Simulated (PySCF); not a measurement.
Isomers of [C6H14N2P]+ (charge +1), one GFN2-xTB conformer each. Single-point energies are computed at PBE0/pcSseg-1 (PySCF, gas phase, no added dispersion term), electronic only.

```tsv
SMILES	GFN2-xTB relative energy (kJ/mol)
CC#C[P@+](C)(N)N(C)C	138.0
CN1C=CN(C)[P+]1(C)C	0.0
```

Conformers: `[CH3:1][C:2]#[C:3][P@+:4]([CH3:5])([NH2:6])[N:7]([CH3:8])[CH3:9]` (charge +1) with C3–P4–N6–H 76° and -62°, C3–P4–N7–C8 175°.

Task: What does PBE0/pcSseg-1 give for the same structures?

Result: 
```json
{"SMILES": "CN1C=CN(C)[P+]1(C)C", "PBE0/pcSseg-1 E (Eh)": "-687.09291", "PBE0/pcSseg-1 (kJ/mol)": "0.0", "GFN2-xTB (kJ/mol)": "0.0", "point group": "near C2v"}
{"SMILES": "CC#C[P@+](C)(N)N(C)C", "PBE0/pcSseg-1 E (Eh)": "-687.06145", "PBE0/pcSseg-1 (kJ/mol)": "82.6", "GFN2-xTB (kJ/mol)": "138.0", "point group": "C1"}
```

Both levels put the same isomer lowest. As drawn, the higher has an N–H bond, which the lower lacks.

Task: Which frontier levels and rotational constants go with these structures?

Result: 
```csv
SMILES,"HOMO (eV, PBE0/pcSseg-1)",LUMO (eV),"A, B, C (MHz)"
CN1C=CN(C)[P+]1(C)C,-9.76,-3.99,"1768, 1429, 1034"
CC#C[P@+](C)(N)N(C)C,-11.36,-4.55,"1980, 869.6, 738.0"
```

Task: As an exercise, what shares would exp(−E/RT) give at 2000 K from these electronic energies alone (no entropy, no degeneracies)?

Result: RT = 16.629 kJ/mol: CN1C=CN(C)[P+]1(C)C 99.3 %, CC#C[P@+](C)(N)N(C)C 0.7 %.

Time and hardware: of two timed runs behind this (PBE0/pcSseg-1 NMR shielding; inputs of 23 atoms), the shorter took 54 s of wall time and the longer 58 s, on one thread of Intel Xeon 6975P-C (where recorded). Some hosts were shared with other jobs, which can slow a run.
